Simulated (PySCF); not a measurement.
Telling isomers of C6H10OSi apart by NMR

Calculated, not measured (PySCF 2.14.0 with density-fitted response routines): geometry: GFN2-xTB, PBE0/pcSseg-1 with gauge-including orbitals. Gas phase, fast rotation and ring inversion assumed for equivalent nuclei, one computed conformer, no relativistic terms.

Shifts are taken against calculated references (same method and geometry level): ¹H (σref 31.72) and ¹³C (σref 186.93) vs TMS. Where no couplings were computed, multiplicities follow the n + 1 count of equivalent neighbours, and m marks all less simple cases (inequivalent or close neighbours, rings, F or P nearby). Shifts are as computed. Against solution values, carbons near 30 ppm lie about +3 ppm off and those near 130 ppm about +5 ppm. Of 1309 compounds with measured shifts, 239 miss one by over three times the rms of a fit or turn the order of signals round; such compounds aren't used in these exercises.

(1) Tabulate the signals of `C(=C1CC1)[SiH]1COC1`, `C(=C1\C[SiH2]1)/C1COC1`, `C=CO/C=C/C(=C)[SiH3]` and their relative energies.

(2) What is the quickest way to tell C(=C1CC1)[SiH]1COC1 from C=CO/C=C/C(=C)[SiH3]?

(3) What is the quickest way to tell C(=C1CC1)[SiH]1COC1 from C(=C1\C[SiH2]1)/C1COC1?

(4) What is the quickest way to tell C(=C1\C[SiH2]1)/C1COC1 from C=CO/C=C/C(=C)[SiH3]?

Results:

(1) 
```tsv
SMILES	carbon types	δC	δH	E rel. (kcal/mol)
C(=C1CC1)[SiH]1COC1	1×C 1×CH 4×CH2	155.7, 119.7, 70.7, 6.9, 6.1	6.94 (d, 1H), 5.70 (m, 1H), 4.75 (m, 2H), 4.70 (m, 2H), 1.16 (m, 2H), 1.09 (m, 2H)	12.6
C(=C1\C[SiH2]1)/C1COC1	1×C 2×CH 3×CH2	149.4, 135.6, 78.7, 46.9, 1.6	7.47 (d, 1H), 5.00 (m, 2H), 4.77 (m, 2H), 3.79 (m, 1H), 3.15 (m, 2H), 1.20 (m, 2H)	18.8
C=CO/C=C/C(=C)[SiH3]	1×C 3×CH 2×CH2	157.4, 155.7, 142.6, 137.0, 123.5, 97.6	6.63 (d, 1H), 6.59 (m, 1H), 6.37 (d, 1H), 6.06 (br s, 1H), 5.70 (br s, 1H), 4.89 (m, 1H), 4.50 (m, 1H), 4.19 (s, 3H)	0.0
```

Energies are electronic energies at PBE0/pcSseg-1 on these geometries, without zero-point or thermal terms, each for the one conformer computed, which needn't be the lowest.

(2) Count the carbon signals: 5 against 6. The first has a three-membered-ring carbon (CH2) at 6.9 ppm, the second a terminal =CH2 carbon at 137.0 ppm. Their most deshielded carbons lie at 155.7 and 157.4 ppm.

(3) Both give the same number of carbon signals, but DEPT or the intensities differ. The first has an alkene CH at 119.7 ppm, the second an allylic sp3 CH at 46.9 ppm. Their most deshielded carbons lie at 155.7 and 149.4 ppm. In the proton spectra the most deshielded non-exchanging signals are 6.94 (d, 1H) and 7.47 (d, 1H).

(4) Count the carbon signals: 5 against 6. The first has an allylic sp3 CH at 46.9 ppm, the second a terminal =CH2 carbon at 137.0 ppm. Their most deshielded carbons lie at 149.4 and 157.4 ppm. In the proton spectra the most deshielded non-exchanging signals are 7.47 (d, 1H) and 6.63 (d, 1H).

Cost: 3 timed runs behind this (PBE0/pcSseg-1 NMR shielding; inputs of 18 atoms) took 59 to 60 s of wall time each, on one thread of Arm Neoverse N1. The hosts were shared with other jobs.
